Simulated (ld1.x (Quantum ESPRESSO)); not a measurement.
Which change was made? (U, TM semilocal)

```json
{"Element": "uranium", "Generator": "ld1.x (Quantum ESPRESSO) 7.5", "Type": "norm-conserving Troullier–Martins (semilocal form)", "Functional": "PBE", "Relativity": "scalar-relativistic", "Frozen core": "[Xe] 4f14 5d10", "Valence charge": "14", "Reference configuration": "5f3 6s2 6p6 6d1.5 7s1.5 7p0", "Partial waves": "6s (bound): rc 1.65 bohr; 6d (bound): rc 3.95 bohr; 5f (bound): rc 1.60 bohr; 6p (bound): rc 2.20 bohr", "Local potential": "the p channel", "Core correction": "none"}
```

Occupied shells without a wave of their own: 7s. They enter only through the test configuration that unscreens the potential.

Cutoffs, loose and tight: the cutoffs (Ry, on a coarse ladder) from which the occupation-weighted sum of valence levels, in a spherical-Bessel basis at the reference potential, stays within 10 and 1 mRy of its value at 400 Ry. They do not see the model core or the augmentation charge, which bear on the density cutoff. Test errors are all-electron minus pseudo excitation energies from the reference, over the configurations 5f3 6s2 6p6 6d1 7s2 7p0; 5f3 6s2 6p6 6d1 7s1 7p0; 5f3 6s2 6p6 6d1 7s0 7p0; 5f3 6s2 6p6 6d1 7s1 7p1; 5f3 6s2 6p6 6d1 7s1.5 7p0; 5f3 6s2 6p6 6d0 7s0 7p0; 5f4 6s2 6p6 6d0 7s1 7p0; variants that change the core or the reference have their own tests. The largest error is taken over the tests solved by every variant that gives reliable tests at all, those not shown here included: 5f3 6s2 6p6 6d0 7s0 7p0; 5f3 6s2 6p6 6d1 7s0 7p0; 5f3 6s2 6p6 6d1 7s2 7p0.

The base gives: outcome: generated; cutoff, loose: 100 Ry; cutoff, tight: 110 Ry; bound ghosts: none; largest test error (meV): -308.

Problem. After one change the result is: outcome: failed: the pseudo-atom did not reach self-consistency. Which change was it?
A. wave 6s (bound): rc 1.65 bohr becomes 6s (bound): rc 1.70 bohr
B. type RRKJ, which also changes the form from semilocal to separable; rho0 0.001
C. wave 5f (bound): rc 1.60 bohr becomes 5f (bound): rc 2.42 bohr

Solution. A. The others give: wave 5f (bound): rc 1.60 bohr becomes 5f (bound): rc 2.42 bohr → outcome: generated; cutoff, loose: 60 Ry; cutoff, tight: 90 Ry; bound ghosts: none; largest test error (meV): -307 | type RRKJ, which also changes the form from semilocal to separable; rho0 0.001 → outcome: generated, misses its reference levels by 0.21 eV; cutoff, loose: 80 Ry; cutoff, tight: 90 Ry; bound ghosts: none; largest test error (meV): -705. In the semilocal form every listed channel keeps its own potential, so the choice of the local channel does not act on these tests. It acts once the file is put into the separable form.

Time and hardware: 4 timed runs behind this (1 unconverged or failed) lasted 2.3 to 7.4 s of wall time each, on one thread (processor not recorded).
